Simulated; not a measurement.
CH₅FOSSi (`C[Si](O)(F)S`). The species carries charge 0 and has multiplicity 1.

Cartesian coordinates in Å:
```
C 0.5798 -1.3488 -0.0365
Si 0.0254 0.4104 -0.0102
O -1.0226 0.7752 1.1904
F 1.3163 1.3296 0.2256
S -0.9081 0.8604 -1.8579
H 1.2333 -1.5367 -0.8916
H -0.2779 -2.0210 -0.1013
H 1.1364 -1.5849 0.8739
H -0.6512 1.1042 2.0110
H -1.4314 2.0116 -1.4036
```

What are the harmonic wavenumbers in cm⁻¹ at PBE0-D4/def2-TZVP (finite differences of forces, unscaled)? (An estimate is asked.)

The program gave: 123, 133, 160, 179, 234, 258, 295, 331, 507, 684, 733, 776, 801, 816, 916, 955, 1286, 1443, 1447, 2714, 3056, 3140, 3150, 3916.

Is this a minimum?

Yes, all 24 modes are real.

Give the ideal-gas thermochemistry at 298.15 K and 1 bar (rigid rotor, harmonic oscillator; point group C1, symmetry number 1).

Zero-point energy 167.8 kJ/mol; H(298) − E = 191.3 kJ/mol; entropy 362.2 J/(mol·K), of which translation 167.7, rotation 113.9, vibration 80.5; G(298) − E = 83.3 kJ/mol.

And at 400, 500, 600, 800 and 1000 K?


```csv
T (K),H − E (kJ/mol),S (J/mol/K),G − E (kJ/mol)
400,204.4,399.8,44.4
500,218.8,431.9,2.8
600,234.3,460.2,-41.8
800,268.0,508.5,-138.9
1000,304.2,548.9,-244.7
```

Rotational constants (cm⁻¹)?

0.1225, 0.07844, 0.0731.

Wall times of runs on this molecule (10 atoms): PBE0-D4/def2-TZVP relaxation, 33 s; PBE0-D4/def2-TZVP vibrational analysis, 2.2 min. They ran on 4 threads of Arm Neoverse V1. The hosts were shared with other jobs. The program was a development build.
